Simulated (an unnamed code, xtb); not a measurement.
GFN2-xTB against B3LYP (VWN5)-D3(BJ) for C3H4O2 (SMILES O=C1CCO1), multiplicity 1. Each level is taken at its own relaxed geometries (xtb for GFN2-xTB; the unnamed code for the rest; where no basis is named, def2-TZVP; DFT functionals carry a dispersion term only where D3 is named).

The structure compared is the lowest at B3LYP (VWN5)-D3(BJ) among those that both levels reach and that pass the checks made (modes over 15 cm⁻¹, clear bonding, no singlet with degenerate open orbitals and, where defined, T1 under 0.022 for singlets or 0.03 for open shells and <S²> within 0.1 of the pure value). Its geometry at B3LYP (VWN5)-D3(BJ):

```xyz
9

O     -2.1857    -0.6890    -0.5459
C     -1.0503    -0.4581    -0.2956
C     -0.2049     0.7297     0.1565
C      0.9510    -0.2743     0.0874
O      0.0164    -1.3237    -0.3436
H     -0.4642     1.1057     1.1444
H     -0.1793     1.5507    -0.5575
H      1.7020    -0.0964    -0.6794
H      1.4150    -0.5445     1.0338
```
Charge 0, spin multiplicity 1.

```csv
quantity,GFN2-xTB,B3LYP (VWN5)-D3(BJ),GFN2-xTB − B3LYP (VWN5)-D3(BJ)
mean C–C bond (Å),1.526,1.529,-0.003
mean C–H bond (Å),1.088,1.088,0.000
shortest O–C bond (Å),1.186,1.185,+0.001
longest O–C bond (Å),1.440,1.470,-0.030
highest mode (cm⁻¹),3038,3150,-112
harmonic zero-point energy (kcal/mol),41.88,42.96,-1.08
```

The ab initio and DFT runs are restricted. Only some starts were tried; other isomers or loose complexes may lie lower. Modes are matched by rank, not by symmetry. 

B3LYP (VWN5)-D3(BJ) is itself an approximate functional, so these are differences between two approximations. Differences are taken before rounding.
Bonds are judged by distance (1.2 times the sum of covalent radii, 1.32 for bridging hydrogen, 1.5 where pieces are held stiffly; atoms across a flat four-ring of two O, N, S or halogen bridges, and doubly bridged s-block atoms, are not joined).
